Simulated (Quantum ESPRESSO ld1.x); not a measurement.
The run below uses ld1.x (Quantum ESPRESSO 7.5).

```
 &input
    atom='Lr',
    iswitch=1,
    rel=1,
    dft='PBE',
    config='[Rn] 5f13 6d2 7s1',
    verbosity='high',
    prefix='ld1',
    max_out_wfc=37,
    file_charge='ld1.rho',
 /
```

Command: `OMP_NUM_THREADS=1 ld1.x < ld1.in > ld1.out`

It prints:

```
     Program LD1 v.7.5 starts

     --------------------------- All-electron run ----------------------------

     scalar relativistic calculation

     atomic number is103.00
     dft =PBE   lsd =0 sic =0 latt =0  beta=0.20 tr2=1.0E-14
     Exchange-correlation= PBE
                           (   1   4   3   4   0   0   0)
     mesh =2155 r(mesh) =  99.21319 a.u. xmin = -8.00 dx = 0.00800
     1 Ry =  13.60569312 eV, c = 137.03599908

     n l     nl                  e(Ry)          e(Ha)          e(eV)
     1 0     1S 1( 2.00)  -11345.548029361   -5672.774014680-154364.0447997
     2 0     2S 1( 2.00)   -2220.632321784   -1110.316160892 -30213.2419092
     2 1     2P 1( 6.00)   -1752.205198755    -876.102599378 -23839.9662228
     3 0     3S 1( 2.00)    -580.708756342    -290.354378171  -7900.9451326
     3 1     3P 1( 6.00)    -454.109655496    -227.054827748  -6178.4766169
     4 0     4S 1( 2.00)    -157.990323900     -78.995161950  -2149.5678634
     4 1     4P 1( 6.00)    -116.931512600     -58.465756300  -1590.9342768
     3 2     3D 1(10.00)    -364.575504341    -182.287752171  -4960.3024322
     5 0     5S 1( 2.00)     -37.716434991     -18.858217495   -513.1582402
     5 1     5P 1( 6.00)     -24.445582131     -12.222791065   -332.5990887
     4 2     4D 1(10.00)     -82.802828460     -41.401414230  -1126.5898737
     6 0     6S 1( 2.00)      -6.039178475      -3.019589237    -82.1672090
     5 2     5D 1(10.00)     -12.569468072      -6.284734036   -171.0163253
     4 3     4F 1(14.00)     -48.967398190     -24.483699095   -666.2353928
     6 1     6P 1( 6.00)      -2.924479325      -1.462239662    -39.7895682
     5 3     5F 1(13.00)      -1.741250145      -0.870625072    -23.6909151
     6 2     6D 1( 2.00)      -0.636026944      -0.318013472     -8.6535874
     7 0     7S 1( 1.00)      -0.864287596      -0.432143798    -11.7592318

     final scf error:  7.6E-15 reached in  31 iterations

     Etot =  -75096.923262 Ry,  -37548.461631 Ha,-1021745.692381 eV

     Ekin =   94102.075619 Ry,   47051.037810 Ha, 1280323.963114 eV
     Encl = -195380.773317 Ry,  -97690.386658 Ha,-2658290.843880 eV
     Eh   =   27346.197248 Ry,   13673.098624 Ha,  372063.967833 eV
     Exc  =   -1164.422812 Ry,    -582.211406 Ha,  -15842.779448 eV

     normalization and overlap integrals

     s(1S/1S) =  1.000000  <r> =   0.0114  <r2> =    0.0002  r(max) =   0.0065
     s(1S/2S) = -0.072888
     s(1S/3S) = -0.031442
     s(1S/4S) = -0.016199
     s(1S/5S) = -0.008525
     s(1S/6S) = -0.003872
     s(1S/7S) = -0.001280
     s(2S/2S) =  1.000000  <r> =   0.0478  <r2> =    0.0027  r(max) =   0.0400
     s(2S/3S) = -0.021278
     s(2S/4S) = -0.010405
     s(2S/5S) = -0.005404
     s(2S/6S) = -0.002447
     s(2S/7S) = -0.000808
     s(2P/2P) =  1.000000  <r> =   0.0463  <r2> =    0.0026  r(max) =   0.0358
     s(2P/3P) = -0.015309
     s(2P/4P) = -0.007181
     s(2P/5P) = -0.003586
     s(2P/6P) = -0.001404
     s(3S/3S) =  1.000000  <r> =   0.1238  <r2> =    0.0176  r(max) =   0.1141
     s(3S/4S) = -0.007830
     s(3S/5S) = -0.003891
     s(3S/6S) = -0.001744
     s(3S/7S) = -0.000575
     s(3P/3P) =  1.000000  <r> =   0.1312  <r2> =    0.0200  r(max) =   0.1207
     s(3P/4P) = -0.006225
     s(3P/5P) = -0.002974
     s(3P/6P) = -0.001153
     s(4S/4S) =  1.000000  <r> =   0.2653  <r2> =    0.0794  r(max) =   0.2539
     s(4S/5S) = -0.002924
     s(4S/6S) = -0.001270
     s(4S/7S) = -0.000417
     s(4P/4P) =  1.000000  <r> =   0.2917  <r2> =    0.0966  r(max) =   0.2773
     s(4P/5P) = -0.002300
     s(4P/6P) = -0.000868
     s(3D/3D) =  1.000000  <r> =   0.1202  <r2> =    0.0169  r(max) =   0.0996
     s(3D/4D) = -0.004561
     s(3D/5D) = -0.001959
     s(3D/6D) = -0.000465
     s(5S/5S) =  1.000000  <r> =   0.5341  <r2> =    0.3189  r(max) =   0.5134
     s(5S/6S) = -0.000892
     s(5S/7S) = -0.000289
     s(5P/5P) =  1.000000  <r> =   0.6099  <r2> =    0.4174  r(max) =   0.5788
     s(5P/6P) = -0.000600
     s(4D/4D) =  1.000000  <r> =   0.3012  <r2> =    0.1042  r(max) =   0.2795
     s(4D/5D) = -0.001712
     s(4D/6D) = -0.000397
     s(6S/6S) =  1.000000  <r> =   1.1596  <r2> =    1.5022  r(max) =   1.0632
     s(6S/7S) = -0.000164
     s(5D/5D) =  1.000000  <r> =   0.7002  <r2> =    0.5564  r(max) =   0.6423
     s(5D/6D) = -0.000269
     s(4F/4F) =  1.000000  <r> =   0.2897  <r2> =    0.0972  r(max) =   0.2382
     s(4F/5F) = -0.000965
     s(6P/6P) =  1.000000  <r> =   1.4784  <r2> =    2.4631  r(max) =   1.2986
     s(5F/5F) =  1.000000  <r> =   0.9637  <r2> =    1.1203  r(max) =   0.7598
     s(6D/6D) =  1.000000  <r> =   2.5327  <r2> =    7.5884  r(max) =   1.9218
     s(7S/7S) =  1.000000  <r> =   3.1123  <r2> =   10.8839  r(max) =   2.7109

     ------------------------ End of All-electron run ------------------------
```

Run on one thread of a shared host, so times are rough (Intel(R) Xeon(R) Processor @ 2.60GHz): 0.8 s of CPU time, 1 s wall, 31 iterations on 2155 mesh points.
